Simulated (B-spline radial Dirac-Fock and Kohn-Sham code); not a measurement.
Np³⁷⁺: scattering cross sections and density moments

System: the Np³⁷⁺ ion in the configuration 1s2 2s2 2p6 3s2 3p6 3d10 4s2 4p6 4d10 4f10.

Calculated with an atomic code on a B-spline grid, using Dirac-Fock orbitals of the configuration average with a finite nucleus.

```
Sum of ⟨r⟩                          : 12.08 bohr
Sum of ⟨r²⟩                         : 3.823 bohr²
Sum of ⟨1/r⟩                        : 752.64 per bohr
Langevin diamagnetic susceptibility : -3.03 × 10⁻⁶ cm³/mol
Lamb shielding (α²/3)Σ⟨1/r⟩         : 13360 ppm
```

Coherent scattering is the Thomson cross section weighted by f₀², without anomalous dispersion; incoherent scattering is Klein-Nishina weighted by S. The Lamb formula is the non-relativistic shielding expression. Electron correlation is left out. A dash stands where the photon energy is too low for the approximation behind that column; near and below the binding energies the other columns are rough too.

| hν (keV) | coherent (b) | incoherent (b) | incoherent per electron (b) |
| --- | --- | --- | --- |
| 1 | 2079 | – | – |
| 2 | 2059 | – | – |
| 8.0478 | 1714 | – | – |
| 10 | 1559 | – | – |
| 17.4793 | 1019 | 7.240 | 0.129 |
| 30 | 545.2 | 12.22 | 0.218 |
| 50 | 275.4 | 16.86 | 0.301 |
| 200 | 28.33 | 19.75 | 0.353 |
